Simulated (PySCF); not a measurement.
Cost against size for one kind of job: GIAO PBE0/pcSseg-1 NMR shielding, non-relativistic, gas phase (PySCF 2.14.0, density-fitted response routines); work: shieldings, ring-centre shieldings, charges and field gradients. Hardware: Arm Neoverse N1, one thread, on a shared host. Times come from a shared host and carry two figures at best.

```csv
species (SMILES),atoms,electrons,basis functions,SCF cycles,wall time
CCC1=C[C@@H](F)[SiH2]1,16,62,171,14,39 s
C#C[C@]1(CCl)C=CCC1,18,74,205,14,56 s
C[C@@]12C=C[C@@H](C1)C(Cl)=C2,18,74,205,14,64 s
C[C@@]12[C@H]3[C@H]4[C@@H]1[C@@]4(CCl)[C@H]32,18,74,205,13,?
Cl/C=C/C#CC1CCC1,18,74,205,15,?
CC1=CC[P@](P)(=[Se])C1,18,104,224,12,84 s
CC#[C][Ga]1[CH2]C=CC[NH]1,19,90,227,13,87 s
CC[C@H]1[C@@H]2CCC[C@H]1C2,25,70,233,13,85 s
Cc1n[nH]c(C(C)(C)C)p1,23,84,242,14,1.7 min
Cc1pcnn1CC(C)C,23,84,242,14,1.7 min
O=Cc1cccc(S(=O)(=O)Cl)c1,17,104,243,15,1.7 min
CB(C)[C@H]1[SiH2][SiH2]N1[BH2-][NH3+],25,86,247,14,?
```

**Question.** Estimate the withheld figures.

**Answer.** `C[C@@]12[C@H]3[C@H]4[C@@H]1[C@@]4(CCl)[C@H]32`: 63 s; `Cl/C=C/C#CC1CCC1`: 58 s; `CB(C)[C@H]1[SiH2][SiH2]N1[BH2-][NH3+]`: 1.8 min.
